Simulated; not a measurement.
The numbers below are computed, except where a source is named.
Q: Isoelectronic series with 53 electrons, all held in the configuration [Kr] 4d10 4f7, which need not be the ground one along the series. Level of theory: Dirac Kohn-Sham, PBE, spin-unpolarised, spherical densities, point nucleus; open shells fill j = l - 1/2 first (a radial shooting solver on a logarithmic mesh with Libxc functionals). Total energies (hartree) and mean radii <r> (bohr) (* marks an orbital that is empty in some or all of the ions):

| ion | E (hartree) | 5s1/2* | 4f7/2 | 4f5/2 |
|---|---|---|---|---|
| Pa38+ | -26495.6819 | 0.5763 | 0.3224 | 0.3186 |
| U39+ | -27221.8510 | 0.5650 | 0.3164 | 0.3126 |
| Np40+ | -27961.3307 | 0.5541 | 0.3106 | 0.3068 |
| Pu41+ | -28714.3812 | 0.5435 | 0.3051 | 0.3012 |
| Am42+ | -29481.2772 | 0.5332 | 0.2997 | 0.2958 |
| Cm43+ | -30262.3096 | 0.5233 | 0.2946 | 0.2907 |
| Bk44+ | -31057.7860 | 0.5136 | 0.2896 | 0.2857 |
| Cf45+ | -31868.0331 | 0.5042 | 0.2848 | 0.2809 |
| Es46+ | -32693.3975 | 0.4951 | 0.2802 | 0.2762 |
| Fm47+ | -33534.2480 | 0.4863 | 0.2757 | 0.2717 |
| Md48+ | -34390.9775 | 0.4776 | 0.2714 | 0.2674 |
| No49+ | -35264.0055 | 0.4692 | 0.2672 | 0.2632 |
| Lr50+ | -36153.7802 | 0.4611 | 0.2631 | 0.2591 |
| Rf51+ | -37060.7819 | 0.4531 | 0.2592 | 0.2551 |
| Db52+ | -37985.5262 | 0.4453 | 0.2554 | 0.2513 |

Estimate the row of Sg53+.

A: E (hartree) -38928.5678; 5s1/2* 0.4377; 4f7/2 0.2517; 4f5/2 0.2476.

Time and hardware: 16 timed runs behind this took 0.13 to 3 s of wall time each (median 0.13 s), on one thread of Arm Neoverse V2. The hosts were shared with other jobs.
